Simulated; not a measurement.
C2H5ClZn can be A, `[CH3][Zn][CH2]Cl`, or B, `C[CH](Cl)[ZnH]`.

Gas-phase electronic energies from the program, PBE0-D4/def2-TZVP geometries. CCSD(T)/CBS is the MP2 limit (def2-TZVPP, def2-QZVPP) plus CCSD(T) − MP2 in def2-TZVPP, frozen cores. Functionals use def2-TZVPP. B3LYP here is the variant with VWN-RPA as its local correlation; programs differ in this. Scalar relativity is left out up to krypton. One conformer a species, not always the lowest.

A:

```xyz
9

C    -1.903   -0.365   -0.362
Zn   -0.056   -0.042    0.117
C     1.825    0.305    0.529
Cl    2.579    0.861   -1.014
H    -2.063   -0.186   -1.428
H    -2.188   -1.397   -0.145
H    -2.572    0.295    0.196
H     2.388   -0.571    0.849
H     1.991    1.099    1.257
```

B:

```xyz
9

C    -0.299   -0.453    1.048
C    -0.331   -0.117   -0.426
Cl   -1.546    1.213   -0.721
Zn    1.269    0.654   -1.262
H    -1.288   -0.744    1.417
H     0.384   -1.292    1.215
H     0.048    0.387    1.653
H    -0.724   -0.961   -0.995
H     2.487    1.313   -1.929
```

Which isomer does CCSD(T)/CBS put lower? Give the gap. (Estimate.)

The calculation gave: A, by 31.4 kJ/mol.

Give E(B) − E(A) in kJ/mol with CCSD/def2-TZVPP, ωB97M-V, r2SCAN-D4, B3LYP-D4, MP2/def2-TZVPP, HF/def2-TZVPP, B3LYP. (Estimate.)

Computed: CCSD/def2-TZVPP 28.9, ωB97M-V 28.1, r2SCAN-D4 28.0, B3LYP-D4 26.7, MP2/def2-TZVPP 33.1, HF/def2-TZVPP 23.0, B3LYP 32.2. None reverses the order clearly.

Largest T1 diagnostic: 0.014.

The D4 term adds −5.5 kJ/mol with B3LYP and −2.8 kJ/mol with PBE0; it sums over pairs of atoms, weighted by their polarisabilities, and B3LYP, whose exchange is more repulsive, gets the larger term. In def2-TZVPP, CCSD(T) changes the Hartree–Fock value by +5.9 kJ/mol (the triples alone add −0.1 kJ/mol) and MP2 changes it by +10.1 kJ/mol.

Wall-clock times of runs on species here (9 atoms): PBE0-D4/def2-TZVPP single point (2 runs), 3.2 to 5.5 s each; r2SCAN-D4/def2-TZVPP single point (2 runs), 5.5 to 7.5 s each; B3LYP-D4/def2-TZVPP single point (2 runs), 5.5 to 8 s each; wB97M-V/def2-TZVPP single point (2 runs), 12 to 19 s each; PBE0-D4/def2-TZVP relaxation (2 runs), 26 to 33 s each. They ran on 4 threads of Arm Neoverse N1 or Arm Neoverse V1. The hosts were shared, and the program was a development build.
